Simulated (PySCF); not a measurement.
Dipole response of Am⁶⁸⁺ (americium, charge +68)

[Ar] 3d9, 2D determinant. Computed with PySCF 2.14 in an even-tempered Gaussian basis (17 s from 21 bohr⁻², ratio 2.5; 13 p from 27 bohr⁻², ratio 2.5; 7 d from 27 bohr⁻², ratio 2.5; 4 f from 110 bohr⁻², ratio 2.7; 3 g from 160 bohr⁻², ratio 2.7), with scalar relativity by spin-free X2C-1e. Coupled (time-dependent) response in atomic units; α is the mean over directions.

```
method  mean α (bohr³)                     α xx, yy, zz  C₆ (like pair)      S(−4)
   UHF       0.0004787  0.0005264, 0.0005264, 0.0003834       2.774e-05  8.656e-08
  PBE0       0.0004809  0.0005289, 0.0005289, 0.0003849       2.783e-05  9.021e-08
```

S(−4) is the Cauchy moment in α(ω) = α(0) + S(−4) ω² + …

Spin-orbit coupling is absent.

α(iu) at PBE0:

| u (hartree) | α(iu) (bohr³) |
| --- | --- |
| 0 | 0.0004809 |
| 20.0 | 0.0004526 |
| 40.0 | 0.0004097 |
| 80.0 | 0.0003472 |
| 120 | 0.0002963 |
| 160 | 0.0002508 |
| 200 | 0.0002114 |
| 300 | 0.0001395 |
| 400 | 9.591e-05 |
| 600 | 5.180e-05 |
| 1000 | 2.169e-05 |

A single London oscillator, α(iu) = α/(1 + u²/ω²), gives C₆ = (3/4) ω α². Matching the computed C₆ needs ω = 4 × 2.783e-05 / (3 × 0.0004809²) = 160 hartree.

For an ion, C₆ is the dispersion term alone; charge-induced terms of lower order in 1/R come first.

The components differ because the open shell of this determinant is not spherical; for a pure term their mean is the scalar polarisability.

Spin-orbit coupling, absent here, splits the open shell strongly.
